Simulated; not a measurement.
Results of a calculation; reference values are marked as such.
All-electron atom: Nb I in [Kr] 4d4 5s1 (the NIST ground configuration).

Level of theory: Dirac Kohn-Sham, AM05, spin-unpolarised, spherical densities, finite nucleus; open shells fill j = l - 1/2 first; Fermi nuclear charge, rms radius 4.324 fm (a radial shooting solver on a logarithmic mesh with Libxc functionals).

Energy parts (eV):
total: -103844.036
kinetic: 107465.350
electron-nucleus: -250898.163
Hartree: 42716.730
exchange-correlation: -3127.953

Orbitals (lengths in bohr, moments of r in powers of bohr; r(max) is where P^2 peaks; r(90%) holds 90 % of the orbital's charge):
orbital	occ.	eigenvalue (eV)	<r^2>	r(max)	<r^4>	r(90%)
1s1/2	2	-18774.22	0.001760	0.02351	8.013e-06	0.0647
2s1/2	2	-2625.941	0.02944	0.1334	0.001497	0.244
2p1/2	2	-2410.894	0.02227	0.1039	0.0009976	0.220
2p3/2	4	-2315.313	0.02364	0.1076	0.001111	0.226
3s1/2	2	-437.4887	0.2257	0.3962	0.07924	0.656
3p1/2	2	-356.5238	0.2247	0.3835	0.08294	0.665
3p3/2	4	-341.0229	0.2354	0.3928	0.09086	0.680
3d3/2	4	-197.7467	0.2243	0.3325	0.09872	0.692
3d5/2	6	-194.8577	0.2278	0.3352	0.1017	0.697
4s1/2	2	-58.1166	1.526	1.032	3.563	1.69
4p1/2	2	-35.7584	1.891	1.106	5.782	1.91
4p3/2	4	-33.6466	1.987	1.132	6.403	1.96
4d3/2	4	-3.0335	6.190	1.493	95.36	3.71
4d5/2	0	-2.8787	6.409	1.508	103.1	3.78
5s1/2	1	-3.9129	15.98	3.081	425.7	5.60

The highest occupied level is 4d3/2 at -3.033 eV. The electron density at the nucleus is 8.221e+04 e/bohr^3.

The run behind this needed 0.17 s of wall time on one thread of Arm Neoverse N1. The host was shared, so the time is rough.
